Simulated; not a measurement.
`CC(=S)[SiH](F)Cl` + `[NH2][GeH2][Cl]` → `F[SiH](Cl)[NH][GeH2][Cl]` + `CC=S`  (ligand exchange at the Si–C bond)

Computed with an electronic-structure code on PBE0-D4/def2-TZVP structures; ΔE is electronic, products minus reactants. CCSD(T)/CBS adds triple-zeta CCSD(T) − MP2 to the extrapolated MP2 energy (def2 sets, frozen cores). DFT in def2-TZVPP. For Ge outer-core shells are correlated without core-valence functions, which leaves a few kJ/mol of doubt a bond. Scalar relativity is left out up to krypton. Each species was taken in one conformer, which may not be the lowest.

```json
{"level": "r2SCAN-D4", "ΔE (kJ/mol)": "-71.3", "difference from CCSD(T)/CBS": "4.3"}
{"level": "PBE0-D4", "ΔE (kJ/mol)": "-69.4", "difference from CCSD(T)/CBS": "6.2"}
{"level": "ωB97M-V", "ΔE (kJ/mol)": "-75.2", "difference from CCSD(T)/CBS": "0.4"}
{"level": "B2PLYP", "ΔE (kJ/mol)": "-74.2", "difference from CCSD(T)/CBS": "1.4"}
{"level": "PBE0", "ΔE (kJ/mol)": "-68.7", "difference from CCSD(T)/CBS": "6.9"}
{"level": "HF/def2-TZVPP", "ΔE (kJ/mol)": "-90.3", "difference from CCSD(T)/CBS": "-14.7"}
{"level": "CCSD(T)/def2-TZVPP", "ΔE (kJ/mol)": "-76.9", "difference from CCSD(T)/CBS": "-1.3"}
{"level": "MP2/def2-QZVPP", "ΔE (kJ/mol)": "-74.8", "difference from CCSD(T)/CBS": "0.8"}
{"level": "HF/CBS(def2)", "ΔE (kJ/mol)": "-91.6", "difference from CCSD(T)/CBS": "-16.0"}
{"level": "MP2/CBS(def2)", "ΔE (kJ/mol)": "-73.9", "difference from CCSD(T)/CBS": "1.7"}
{"level": "CCSD(T)/CBS", "ΔE (kJ/mol)": "-75.6", "difference from CCSD(T)/CBS": "0"}
```

Largest T1 diagnostic among the species: 0.016.

In def2-TZVPP, CCSD(T) changes the Hartree–Fock value by +13.5 kJ/mol (the triples alone add +3.0 kJ/mol) and MP2 changes it by +15.2 kJ/mol. From PBE to PBE0 (25 % exact exchange), in def2-TZVPP and without D4, ΔE moves by −7.9 kJ/mol.

CCSD(T)/CBS has its own doubt, a few kJ/mol and more with outer-core shells, so smaller differences from it don't rank the levels.

Wall-clock times of runs on species here (7 to 10 atoms): PBE0-D4/def2-TZVPP single point (4 runs), 1 to 14 s each on 2 to 4 threads, plus one NVIDIA H100 GPU for one of the runs; B97M-V/def2-TZVPP single point (3 runs), 3.5 to 24 s each on 2 to 4 threads; CCSD(T)/def2-TZVPP single point (4 runs), 10 s to 6.7 min each on 2 to 4 threads, plus one NVIDIA H100 GPU for one of the runs; PBE0-D4/def2-TZVP vibrational analysis (3 runs), 28 s to 8 min each on 2 to 4 threads. They ran on AMD EPYC 7R13 or Arm Neoverse V1 (where recorded). Some hosts and some GPUs were shared, so the times are rough. The program was a development build.
